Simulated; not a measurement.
Series: H-ended zinc-blende III-V and SiC nanodots of 26 atoms. Isolated molecules, 0 K electronic values unless said otherwise. Each species was relaxed from one start; no search for lower structures was made at this level. In the def2 sets, heavy atoms carry core potentials.

Calculation: PBE0-D3(BJ)/def2-SVP // PBE-D3(BJ)/def2-SVP. All candidates: neutral, multiplicity 1.

HOMO: -6.94 eV
LUMO: -1.36 eV
dipole moment: 9.72 D

### Question
Say which member has these values.
A. C13Si13H30 nanodot
B. Al13N13H30 nanodot
C. Ga13P13H30 nanodot
D. In13P13H30 nanodot

### Answer
C, Ga13P13H30 nanodot. The others give In13P13H30 nanodot: -6.74 eV, -1.80 eV, 8.88 D; C13Si13H30 nanodot: -7.29 eV, -0.31 eV, 2.14 D; Al13N13H30 nanodot: -7.17 eV, -0.64 eV, 11.71 D
